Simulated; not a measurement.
Reaction: BaF2 (SMILES [F][Ba][F]) → BaF2+ (parent SMILES [F][Ba][F], doublet) + e-
Each species at its own B3LYP-D3(BJ)/def2-TZVP minimum.

Wanted: adiabatic ionisation energy (electronic), in eV. Radicals and triplets start from unrestricted determinants; spin-orbit coupling is neglected. Correlated methods leave the cores frozen (noble-gas shells, and filled d and f shells in the p block). Past Kr the def2 sets carry scalar-relativistic core potentials. CBS(X,Y): correlation extrapolated as X^-3, Hartree-Fock from the larger set. A bracket is a step between two methods taken in the basis named. The UHF reference of BaF2+ (parent SMILES [F][Ba][F], doublet) is spin-contaminated (<S^2> up to 0.07 over the pure value in the sets run). The determinant of BaF2+ (parent SMILES [F][Ba][F], doublet) is a saddle point of the SCF energy; a lower one exists. The CCSD(T) and CCSDT(Q) values are built on this determinant, so they may belong to a higher state of the cation, and the differences from them carry that doubt. The spin of BaF2+ was assumed, and the state used needn't be its lowest. The cation is linear with two equal Ba-F bonds, which needn't be its most stable structure, so the value is adiabatic only for that structure.

CCSD(T)/CBS(def2-TZVPP,def2-QZVPP) + [CCSDT(Q) - CCSD(T)]/def2-TZVPP gives 11.20 eV.

Problem. How far off this value is PBE/def2-TZVPD, in which direction, and how far these levels: B3LYP/def2-TZVPD, PBE0/def2-TZVPD, B2PLYP/def2-TZVPD, CCSD(T)/CBS(def2-TZVPP,def2-QZVPP)?

Solution. PBE gives 9.91 eV, 1.29 eV below it. Differences of the others: B3LYP/def2-TZVPD -0.86; PBE0/def2-TZVPD -0.91; B2PLYP/def2-TZVPD -0.57; CCSD(T)/CBS(def2-TZVPP,def2-QZVPP) 0.05 eV.
